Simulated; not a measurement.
Someone meant to run the program with CCSD/6-31G on C$_{2}$H$_{7}$S (SMILES CC[SH2+]), charge +1, singlet, geometry from GFN2-xTB.

The input:
Input:
```yaml
crystal:
  periodic: [false, false, false]
  atoms:
    - {symbol: C, position_ang: [1.53145653, 0.73564742, 0.10694436]}
    - {symbol: C, position_ang: [0.02726540, 0.87468496, 0.06850411]}
    - {symbol: S, position_ang: [-0.75523355, -0.79638233, -0.18004300]}
    - {symbol: H, position_ang: [-1.99146346, -0.50823109, 0.28749942]}
    - {symbol: H, position_ang: [-0.37068924, 1.30238251, 0.98666784]}
    - {symbol: H, position_ang: [-0.29446314, 1.46595224, -0.78878956]}
    - {symbol: H, position_ang: [1.96823129, 1.72963885, 0.17858664]}
    - {symbol: H, position_ang: [1.86336116, 0.16284318, 0.96947556]}
    - {symbol: H, position_ang: [1.91447533, 0.27099735, -0.79813333]}
    - {symbol: H, position_ang: [-0.35804669, -1.34346000, 0.99269072]}
basis:
  gaussian:
    orbitals: 6-31G
total_charge: 1.5
magnetization: {spin_polarized: false}
correlation: {method: ccsd}
```

What the program printed (banner, timings and long lists left out):

```
Error: invalid value for `total_charge`: a molecule in open space takes a whole number
```

Task: Find the mistake and give the fix.

Result: The charge isn't a whole number. The program stops before any SCF cycle: `Error: invalid value for 'total_charge': a molecule in open space takes a whole number`. Mend: a whole number.
```diff
     orbitals: 6-31G
-total_charge: 1.5
+total_charge: 1
 magnetization: {spin_polarized: false}
```
The mended run converges to -477.23484 Eh.
